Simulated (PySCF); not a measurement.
# Worked example: entropy of an ideal gas

Ga2(mu-H)2(H)4 (Ga₂H₆), SMILES [GaH3].[GaH3] (of the two monomers; the molecule is their bridged dimer), neutral, multiplicity 1.

The structure is a stationary point at PBE-D3(BJ)/def2-TZVP. The isomer is the one that the SMILES or the coordinates give; other isomers of the formula were not compared.

PySCF with PBE-D3(BJ)/def2-TZVP gives the harmonic wavenumbers 204, 223, 403, 443, 465, 624, 644, 702, 721, 722, 1246, 1292, 1295, 1474, 1955, 1959, 1974, 1981 cm⁻¹ and the rotational temperatures 2.2087, 0.0951, 0.0932 K. The molar mass is 145.49 g/mol, the symmetry number 4, the spin multiplicity 1.

Question: Work out the entropy at 298.15 K and 1 atm in the rigid-rotor, harmonic-oscillator model.

Answer: 
Translation (Sackur–Tetrode at 1 atm): S = R[1.5 ln M + 2.5 ln T − 1.16487] = 170.9 J/(mol K).
Rotation: q = (√π/σ) T^1.5/√(θA θB θC) = 16300, S = R[ln q + 3/2] = 93.1 J/(mol K).
Vibration: with u = 1.4388 ν/T, each mode gives R[u/(e^u − 1) − ln(1 − e^−u)]:
```json
[
 {"ν (cm⁻¹)": "204", "modes": "1", "u": "0.98", "S (J/(mol K))": "8.77"},
 {"ν (cm⁻¹)": "223", "modes": "1", "u": "1.08", "S (J/(mol K))": "8.09"},
 {"ν (cm⁻¹)": "403", "modes": "1", "u": "1.94", "S (J/(mol K))": "3.98"},
 {"ν (cm⁻¹)": "443", "modes": "1", "u": "2.14", "S (J/(mol K))": "3.42"},
 {"ν (cm⁻¹)": "465", "modes": "1", "u": "2.24", "S (J/(mol K))": "3.15"},
 {"ν (cm⁻¹)": "624", "modes": "1", "u": "3.01", "S (J/(mol K))": "1.72"},
 {"ν (cm⁻¹)": "644", "modes": "1", "u": "3.11", "S (J/(mol K))": "1.59"},
 {"ν (cm⁻¹)": "702", "modes": "1", "u": "3.39", "S (J/(mol K))": "1.27"},
 {"ν (cm⁻¹)": "721", "modes": "1", "u": "3.48", "S (J/(mol K))": "1.18"},
 {"ν (cm⁻¹)": "722", "modes": "1", "u": "3.48", "S (J/(mol K))": "1.18"},
 {"ν (cm⁻¹)": "1246", "modes": "1", "u": "6.01", "S (J/(mol K))": "0.14"},
 {"ν (cm⁻¹)": "1292", "modes": "1", "u": "6.23", "S (J/(mol K))": "0.12"},
 {"ν (cm⁻¹)": "1295", "modes": "1", "u": "6.25", "S (J/(mol K))": "0.12"},
 {"ν (cm⁻¹)": "1474", "modes": "1", "u": "7.11", "S (J/(mol K))": "0.05"},
 {"ν (cm⁻¹)": "1955", "modes": "1", "u": "9.43", "S (J/(mol K))": "0.01"},
 {"ν (cm⁻¹)": "1959", "modes": "1", "u": "9.45", "S (J/(mol K))": "0.01"},
 {"ν (cm⁻¹)": "1974", "modes": "1", "u": "9.53", "S (J/(mol K))": "0.01"},
 {"ν (cm⁻¹)": "1981", "modes": "1", "u": "9.56", "S (J/(mol K))": "0.01"}
]
```
These are all the modes. Sum 34.8 J/(mol K).
Spin: R ln 1 = 0.0 J/(mol K).
Total 298.8 J/(mol K); the program's own thermochemistry gives 298.8. Translation makes up 57 % and vibration 12 %. Anharmonicity, hindered rotation and orbital degeneracy are left out.
